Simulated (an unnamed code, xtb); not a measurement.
**Relaxing a trial structure of CH7B2N+**

The starting geometry of this gas-phase doublet was built from a drawn formula by distance geometry and a force field; its bonds are those of `[BH][N@@H+](B)C`.

```yaml
atoms:
  - { symbol: C, position_ang: [-0.2572, 0.1398, 1.0715] }
  - { symbol: B, position_ang: [-2.3478, 0.7298, -0.0658] }
  - { symbol: B, position_ang: [-0.3820, 2.1849, -0.2618] }
  - { symbol: N, position_ang: [-0.8503, 0.7065, -0.1051] }
  - { symbol: H, position_ang: [-3.0159, -0.2807, 0.1003] }
  - { symbol: H, position_ang: [-0.5946, 0.1968, -0.9129] }
  - { symbol: H, position_ang: [0.1978, 2.4897, -1.2428] }
  - { symbol: H, position_ang: [-0.5762, 2.9808, 0.5584] }
  - { symbol: H, position_ang: [0.8140, 0.1382, 1.0152] }
  - { symbol: H, position_ang: [-0.5216, 0.6736, 2.0076] }
  - { symbol: H, position_ang: [-0.5810, -0.9445, 1.1518] }
```

Predict what it relaxes into with r2SCAN-D4/def2-SVP.

New bonds form, giving a structure with H8 bridging B3 and B2, given below by its coordinates. Distances that change by over a tenth: B3–H8 (1.16 → 1.34 Å). Contacts that close: B2–B3 (2.45 → 1.66 Å), B2–H8 (2.93 → 1.34 Å).

The energy falls by 1.42 eV over 21 steps:

| step | E − E(last) (eV) |
| --- | --- |
| 1 | 1.418 |
| 3 | 1.030 |
| 5 | 0.868 |
| 8 | 0.652 |
| 10 | 0.599 |
| 12 | 0.481 |
| 14 | 0.222 |
| 17 | 0.006 |
| 19 | 0.000 |
| 21 | 0.000 |

Final geometry (Å):

```tsv
atom	x (Å)	y (Å)	z (Å)
C	-0.0057	0.0032	1.1675
B	-2.0256	1.1139	-0.1118
B	-0.6400	1.9422	-0.5025
N	-0.6518	0.4795	-0.1152
H	-3.1645	0.8153	0.0477
H	-0.4719	-0.1818	-0.8803
H	0.1172	2.7769	-0.8789
H	-1.7014	2.3799	0.1912
H	1.0776	-0.0676	1.0057
H	-0.2177	0.7276	1.9642
H	-0.4309	-0.9743	1.4287
```

From the same start GFN2-xTB reaches the same bonding as this run.

No frequencies were run, so the end isn't proven a minimum. Open shells are spin-unrestricted. Run with the unnamed code, 100 s on 2 threads of Intel(R) Xeon(R) Platinum 8259CL CPU @ 2.50GHz (Skylake/Cascade Lake) (shared host).
